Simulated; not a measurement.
Results of a calculation; reference values are marked as such.
Fm4+, 96 electrons, occupied as [Rn] 5f10. Level of theory: Dirac Kohn-Sham, LDA (Slater exchange, Perdew-Wang correlation), spin-unpolarised, spherical densities, point nucleus; open shells are shared between the two j in proportion to 2j + 1 (a radial shooting solver on a logarithmic mesh with Libxc functionals).

Spin-orbit splittings of the eigenvalues, e(l+1/2) - e(l-1/2), with zeta = 2 splitting/(2l+1) and mean radii in bohr:

shell  occ.  splitting (eV)  zeta (eV)  <r> j=l-1/2  <r> j=l+1/2
2p        6            5850       3900      0.03950      0.05090
3p        6            1377      918.3       0.1208       0.1412
3d       10           264.3      105.7       0.1211       0.1270
4p        6           374.2      249.5       0.2760       0.3150
4d       10           66.30      26.52       0.3086       0.3197
4f       14           18.42      5.264       0.3023       0.3076
5p        6           97.79      65.19       0.5831       0.6646
5d       10           14.51      5.803       0.7249       0.7524
5f       10           2.210     0.6315        1.013        1.040
6p        6           16.90      11.26        1.343        1.569

Cost: the calculation behind this took 0.21 s (wall time) on one thread (processor not recorded).
